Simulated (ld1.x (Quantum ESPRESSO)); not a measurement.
## An odd input for ld1.x (Quantum ESPRESSO) 7.5 (Ra (Z = 88))

Command:

```bash
ld1.x < Ra.in > Ra.out
```

Input:

```
&input
   title='Ra', zed=88., rel=1, dft='PZ', iswitch=3, lsd=1,
   config='[Rn] 6d0 7s2 7p0',
   nld=3, rlderiv=4.55, eminld=-2.0, emaxld=5.0, deld=0.02
 /
 &inputp
   pseudotype=2, tm=.true., lloc=0,
   nlcc=.false.,
   file_pseudopw='Ra.UPF', file_wfcaegen='ae.wfc', file_wfcncgen='nc.wfc', file_beta='beta', file_chi='chi'
 /
3
7P  2  1   0.00   0.00  4.20  4.20  0.0
6D  3  2   0.00   0.00  4.20  4.20  0.0
7S  1  0   2.00   0.00  4.20  4.20  0.0
 &test
   configts(1)='6d0 7s2 7p0'
 /
```

This is an input that runs to its end, with one change: spin polarisation asked for in a generation.

Q: How does the run end?

A: The program runs through. The occupied levels of the test differ from the all-electron ones by at most 0.00000 Ry (unchanged input: 0.00000 Ry).

```
      Generating local pot.: lloc=0, matching radius rcloc =   4.2000

      Wfc   7P  rcut= 4.148  Using Troullier-Martins method

      Wfc   6D  rcut= 4.148  Using Troullier-Martins method

     ------------------- End of pseudopotential generation -------------------

     Computing logarithmic derivative in   4.55594
     Computing logarithmic derivative in   4.55594
     Computing the partial wave expansion
       no projector for channel:   0
     R is outside the sphere for l=    1 j= 0.00
     R is outside the sphere for l=    2 j= 0.00

     ---------------------- Testing the pseudopotential ----------------------

     Ra
     scalar relativistic calculation

     atomic number is 88.00   valence charge is  2.00
     dft =PZ   lsd =0 sic =0 latt =0  beta=0.20 tr2=1.0E-14
     mesh =1287 r(mesh) =  99.25211 xmin = -7.00 dx = 0.01250

     n l     nl             e AE (Ry)        e PS (Ry)    De AE-PS (Ry)
     3 2     6D   1( 0.00)       -0.10564       -0.10564       -0.00000
     1 0     7S   1( 2.00)       -0.25173       -0.25173        0.00000
     2 1     7P   1( 0.00)       -0.07775       -0.07775       -0.00000

     eps = 6.9E-16  iter =  7

     Etot =  -49923.076262 Ry,  -24961.538131 Ha, -679238.055376 eV
     Etotps =    -1.138346 Ry,      -0.569173 Ha,     -15.487985 eV

     Ekin =       0.267503 Ry,       0.133752 Ha,       3.639568 eV
     Encl =      -1.727175 Ry,      -0.863587 Ha,     -23.499410 eV
     Ehrt =       0.768893 Ry,       0.384446 Ha,      10.461322 eV
     Ecxc =      -0.447568 Ry,      -0.223784 Ha,      -6.089466 eV

     ---------------------- End of pseudopotential test ----------------------
```

Timing: of two timed runs behind this, the shorter needed 0.61 s of wall time and the longer 2.7 s, on one thread (processor not recorded).
